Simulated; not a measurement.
Neutral darmstadtium, 110 electrons, occupied as [Rn] 5f14 6d9 7s1 (a chosen configuration; the ground configuration is not known). Method: scalar-relativistic Kohn-Sham, PBEsol, spin-polarised, spherical densities, point nucleus; open shells are filled with parallel spins first (spin-orbit coupling, left out, can overturn this in heavy ions); computed with a radial shooting solver on a logarithmic mesh with Libxc functionals.

Local quantities along the radius. ELF = 1/(1 + alpha^2) is the electron localisation function; alpha = (tau - tau_W)/tau_unif compares the Pauli kinetic energy density with that of the uniform gas (summed over spins); -r V(r) is the screened charge that the Kohn-Sham potential of spin up presents (atomic units); 4 pi r^2 rho is in e/bohr. tau is taken from the large components.

r (bohr)     ELF    alpha  -r V(r)  4 pi r^2 rho
0.0007346  1.000  0.01357    109.4         46.80
0.001004   1.000  0.01744    109.1         63.73
0.001371   0.999  0.02335    108.8         84.81
0.001873   0.999  0.03299    108.3         109.4
0.002559   0.998  0.05003    107.7         135.2
0.003496   0.993  0.08314    106.9         157.9
0.004776   0.977   0.1546    105.9         171.2
0.006524   0.905   0.3239    104.5         170.0
0.008913   0.659   0.7186    102.7         156.1
0.01218    0.370    1.306    100.4         144.1
0.01664    0.378    1.282    97.55         157.0
0.02273    0.633   0.7609    93.95         198.8
0.0313     0.755   0.5698    89.37         229.3
0.04276    0.569   0.8697    83.93         205.9
0.05841    0.348    1.369    77.47         181.3
0.0798     0.599   0.8185    70.05         216.6
0.109      0.656   0.7238    61.71         213.2
0.1489     0.340    1.392    52.68         156.0
0.2035     0.607   0.8052    43.43         173.4
0.278      0.642   0.7469    34.42         140.1
0.3798     0.291    1.561    26.13         73.23
0.5188     0.627   0.7717    18.74         71.98
0.7088     0.543   0.9173    12.44         50.69
0.9683     0.450    1.106    7.774         27.41
1.333      0.539   0.9256    4.544         15.25
1.822      0.470    1.062    2.583         7.491
2.489      0.376    1.288    1.499         3.144
3.4        0.216    1.903   0.8962        0.9727
4.645      0.047    4.481   0.5033        0.1785
6.346      0.003    18.38   0.3358       0.01688
8.669      0.000    146.0   0.1393     0.0006599

On this mesh the ELF has minima near r = 0.014, 0.058, 0.15, 0.38, 0.97 bohr, which separate the shells, and maxima near 0.031 (0.75), 0.093 (0.69), 0.24 (0.70), 0.61 (0.63), 1.3 (0.54).

Cost: the run behind this needed 0.56 s of wall time on one thread (processor not recorded).
